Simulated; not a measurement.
Relaxations of different proposals for one formula. HfH2(OH)2. Multiplicity 1 throughout.

The numbers are results of B3LYP (VWN5)/def2-TZVP with def2 ECPs, restricted as run, not measurements.

```
                                          start  first stationary point          final structure  point group  ΔE (kcal/mol)
-  --------------------------------------------  ----------------------  -----------------------  -----------  -------------
A                 square planar, trans H/O, H/O                 minimum  same bonds, tetrahedral          C2v            0.0
B         trigonal monopyramidal, O at the apex                 minimum  same bonds, tetrahedral          C2v            0.0
C  square pyramidal with the centre at the apex                 minimum  same bonds, tetrahedral          C2v            0.0
D                                   tetrahedral                 minimum  same bonds, tetrahedral          C2v            0.0
E                 square planar, trans H/O, H/O                 minimum  same bonds, tetrahedral          C2v            0.0
F                             seesaw, trans H/H                 minimum  same bonds, tetrahedral          C2v            0.0
G  square pyramidal with the centre at the apex                 minimum  same bonds, tetrahedral          C2v            0.0
```

ΔE is the electronic energy of the final structure above the lowest one found. Bonds are judged by distance (1.2 times the sum of covalent radii, 1.32 for bridging hydrogen, 1.5 where pieces are held stiffly; atoms across a flat four-ring of two O, N, S or halogen bridges, and doubly bridged s-block atoms, are not joined). A few starts can't show that the lowest structure is among them.
Spin–orbit coupling is left out, which matters for heavy atoms.
